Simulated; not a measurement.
Reactions of CH4ClFGeO, SMILES `C[O][GeH]([F])[Cl]`.

Computed with an electronic-structure code on PBE0-D4/def2-TZVP structures; ΔE is electronic, products minus reactants. CBS: MP2 limit from def2 TZ/QZ plus the TZ coupled-cluster correction, frozen cores. This one scheme is used for every species. Functionals use def2-TZVPP. def2 core potentials past Kr. For Ge, Hf, In, Se, Ta outer-core shells are correlated without core-valence functions, which leaves a few kJ/mol of doubt a bond. Scalar relativity is left out up to krypton. Each species was taken in one conformer, which may not be the lowest.

| reaction | ωB97X-V (eV) |
| --- | --- |
| `C[O][GeH]([F])[Cl]` + `CCB(O)O` → `C[CH2][GeH]([F])[Cl]` + `COB(O)O` | -0.86 |
| `C[O][GeH]([F])[Cl]` + `N=C=O` → `O=C=[N][GeH]([F])[Cl]` + CH₃OH | -0.08 |
| `C[O][GeH]([F])[Cl]` + `FB[CH2][GeH3]` → `[F][GeH]([Cl])[GeH3]` + `COCBF` | 1.01 |
| `C[O][GeH]([F])[Cl]` + `F[SiH](Cl)Cl` → `C[O][GeH2][Cl]` + `F[Si](F)(Cl)Cl` | -0.65 |
| `C[O][GeH]([F])[Cl]` + `C[O][Ta](=[O])([F])[F]` → `C[O][GeH]([Cl])[O]C` + `[O]=[Ta]([F])([F])[F]` | 0.07 |
| `C[O][GeH]([F])[Cl]` + `[SiH3][O][Zn][Cl]` → `C[O][GeH]([Cl])[O][SiH3]` + `[F][Zn][Cl]` | -0.03 |
| `C[O][GeH]([F])[Cl]` + `C[N](C)[Hf]([SeH])([N](C)C)[N](C)C` → `C[O][GeH]([Cl])[SeH]` + `C[N](C)[Hf]([F])([N](C)C)[N](C)C` | -0.68 |
| `C[O][GeH]([F])[Cl]` + `N[SiH2]C[SeH]` → `C[O][GeH]([F])[SeH]` + `N[SiH2]CCl` | 0.39 |
| `C[O][GeH]([F])[Cl]` + CH₃OH → `C[O][GeH]([Cl])[O]C` + H–F | 0.23 |
| `C[O][GeH]([F])[Cl]` + `[OH][InH][SH]` → `C[O][GeH]([SH])[Cl]` + `[OH][InH][F]` | 0.43 |

Problem. Give the CCSD(T)/CBS values in the same order. (Estimate.)

Solution. The calculation gave: -0.90, -0.09, 1.12, -0.72, 0.09, -0.06, -0.58, 0.41, 0.14, 0.42 eV.

Largest T1 diagnostic: 0.020, for `[O]=[Ta]([F])([F])[F]`.

Wall times of runs on species here (2 to 30 atoms): PBE0-D4/def2-TZVPP single point (29 runs), 0.15 to 8.5 s each on 2 to 11 threads, plus one NVIDIA H100 GPU for 4 of the runs; PBE0-D4/def2-TZVP vibrational analysis (17 runs), 1.2 s to 4.5 min each on 2 to 4 threads, plus one NVIDIA H100 GPU for one of the runs. They ran on various AMD EPYC, Arm Neoverse and Intel Xeon processors (where recorded). Some hosts and some GPUs were shared, and the program was a development build.
